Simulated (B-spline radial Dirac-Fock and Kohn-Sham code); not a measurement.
**Form factor and incoherent scattering function of Lr⁹⁹⁺**

System: Lr⁹⁹⁺ in the configuration 1s2 2s2.

Model: Dirac-Fock orbitals of the configuration average with a finite nucleus. Program: an atomic code on a B-spline grid. f₀ is the Fourier transform of the spherical electron density, S the Waller-Hartree incoherent function, and s = sin θ/λ.

```csv
s (Å⁻¹),f₀,S
0,4.000,0.000
0.05,4.000,0.000
0.1,4.000,0.001
0.15,3.999,0.002
0.2,3.998,0.003
0.25,3.998,0.005
0.3,3.996,0.007
0.35,3.995,0.010
0.4,3.994,0.013
0.45,3.992,0.016
0.5,3.990,0.020
0.6,3.986,0.029
0.7,3.981,0.039
0.8,3.975,0.050
0.9,3.968,0.064
1,3.960,0.078
1.1,3.952,0.094
1.2,3.943,0.112
1.4,3.923,0.151
1.6,3.900,0.195
1.8,3.875,0.244
2,3.846,0.297
2.5,3.765,0.446
3,3.670,0.613
3.5,3.563,0.790
4,3.448,0.971
5,3.201,1.322
6,2.947,1.632
```

f₀ starts at the number of electrons, 4. The sum of ⟨r²⟩ over the electrons is 0.005412 bohr².

Values without a named source are computed, but for edge energies of neutral atoms, which are taken from tables.
